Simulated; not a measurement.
Reactions of `O[SiH2][SiH](S)Cl`.

Calculated with an electronic-structure code (gas phase, PBE0-D4/def2-TZVP geometries, no zero-point term in ΔE). CCSD(T)/CBS adds triple-zeta CCSD(T) − MP2 to the extrapolated MP2 energy (def2 sets, frozen cores). This one scheme is used for every species. DFT in def2-TZVPP. B3LYP here is the variant with VWN-RPA as its local correlation; programs differ in this. Elements past krypton have def2 core potentials. For I outer-core shells are correlated without core-valence functions, which leaves a few kJ/mol of doubt a bond. One conformer a species, not always the lowest.

```csv
reaction,ωB97M-V (kJ/mol),MP2/CBS(def2) (kJ/mol),B3LYP-D4 (kJ/mol),ωB97X-V (kJ/mol),CCSD(T)/CBS(def2) (kJ/mol)
`O[SiH2][SiH](S)Cl` + HI → `O[SiH2]I` + `S[SiH2]Cl`,-98,-111,-89,-93,-98
`O[SiH2][SiH](S)Cl` + CH₃NH₂ → `CN[SiH](S)Cl` + `O[SiH3]`,-78,-83,-71,-73,-75
`O[SiH2][SiH](S)Cl` + `N=C(N)S` → `N=C(S)N[SiH2]O` + `S[SiH2]Cl`,-65,-69,-57,-60,-63
`O[SiH2][SiH](S)Cl` + H₂O → `O[SiH2]O` + `S[SiH2]Cl`,-119,-118,-110,-115,-113
`O[SiH2][SiH](S)Cl` + `BN` → `BN[SiH2]O` + `S[SiH2]Cl`,-63,-68,-54,-59,-63
```

Largest T1 diagnostic: 0.014, for `N=C(N)S`.

Wall times of runs on species here: PBE0-D4/def2-TZVP vibrational analysis (10 runs), 0.8 s to 1.7 min each. They ran on 2 to 4 threads of various AMD EPYC, Arm Neoverse and Intel Xeon processors (where recorded). Some shared hosts; development build.
